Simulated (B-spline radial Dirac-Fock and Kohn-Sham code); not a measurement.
## EELS cross sections of the Er M1 edge

System: the Er atom, configuration [Xe] 4f12 6s2. Calculated with an atomic code on a B-spline grid, using the first Born approximation with generalised oscillator strengths from a Dirac-Hartree-Slater potential (longitudinal and transverse terms; continuum final states only, so no white lines or fine structure). The edge is taken at 2206.0 eV (tabulated value).

Edge shape dσ/dE in barn per eV:

| E − edge (eV) | 60 kV, 100 mrad | 80 kV, 50 mrad | 120 kV, 5 mrad |
| --- | --- | --- | --- |
| 1 | 0.767 | 0.443 | 0.0253 |
| 3 | 0.732 | 0.429 | 0.0252 |
| 6 | 0.714 | 0.420 | 0.0250 |
| 10 | 0.713 | 0.415 | 0.0247 |
| 15 | 0.720 | 0.412 | 0.0243 |
| 20 | 0.727 | 0.410 | 0.0240 |
| 30 | 0.730 | 0.407 | 0.0237 |
| 40 | 0.728 | 0.404 | 0.0235 |
| 50 | 0.722 | 0.399 | 0.0231 |
| 65 | 0.708 | 0.391 | 0.0224 |
| 80 | 0.693 | 0.382 | 0.0218 |
| 100 | 0.675 | 0.372 | 0.0210 |
| 125 | 0.653 | 0.360 | 0.0201 |
| 150 | 0.631 | 0.348 | 0.0192 |
| 200 | 0.592 | 0.326 | 0.0176 |
| 250 | 0.555 | 0.305 | 0.0162 |
| 300 | 0.521 | 0.286 | 0.0148 |

For the first setting the maximum lies 1 eV above the edge. The intensity 300 eV above the edge is 68 % of the maximum.
